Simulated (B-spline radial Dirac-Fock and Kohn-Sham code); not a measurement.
Method: relaxed Dirac-Fock hole states (ΔSCF) with Breit and QED corrections and a finite nucleus. Computed with a B-spline atomic structure program. Electron correlation is not included.

**Question.** An atom or ion in its tabulated ground configuration has these computed binding energies (the last is its least bound level). Which is it?

| level | binding energy (eV) |
| --- | --- |
| K | 37672.9 |
| L3 | 5479.7 |
| M1 | 1521.2 |
| M2 | 1366.3 |
| M3 | 1291.6 |
| N3 | 397.4 |
| N4,5 | 298.5 |

**Answer.** Ba¹²⁺: Z = 56 with 44 electrons, [Kr] 4d8. The hydrogen-like estimate √(E/Ry) = 52.6 for the K level lies 3.4 below Z (screening lowers it, relativity raises it); the outermost level, at 298.5 eV, fixes the charge.

**Question.** Identify the element and charge state from the binding energies below (tabulated ground configuration; the least bound level is included).

```
level  binding energy (eV)
   1s              94575.6
   2s              20331.1
2p1/2              19677.9
2p3/2              17361.1
   3s               7567.1
3p3/2               6716.5
   3d               6256.9
```

**Answer.** Bi⁵⁹⁺: Z = 83 with 24 electrons, [Ar] 3d6. The hydrogen-like estimate √(E/Ry) = 83.4 for the K level lies 0.4 above Z (screening lowers it, relativity raises it); the outermost level, at 6256.9 eV, fixes the charge.

**Question.** Identify the element and charge state from the binding energies below (tabulated ground configuration; the least bound level is included).

```
level  binding energy (eV)
    K             183616.8
   L2              40871.4
   L3              31633.0
   M1              15333.0
   M2              14876.6
   M4              11878.0
   M5              11457.7
```

**Answer.** Mt⁸¹⁺: Z = 109 with 28 electrons, [Ar] 3d10. The hydrogen-like estimate √(E/Ry) = 116.2 for the K level lies 7.2 above Z (screening lowers it, relativity raises it); the outermost level, at 11457.7 eV, fixes the charge.

**Question.** Identify the element and charge state from the binding energies below (tabulated ground configuration; the least bound level is included).

```tsv
level	binding energy (eV)
M1	5437.6
M3	4246.1
N2	1294.2
N5	776.5
N6	432.4
O4	162.3
P3	72.53
```

**Answer.** Pa⁵⁺: Z = 91 with 86 electrons, [Xe] 4f14 5d10 6s2 6p6.
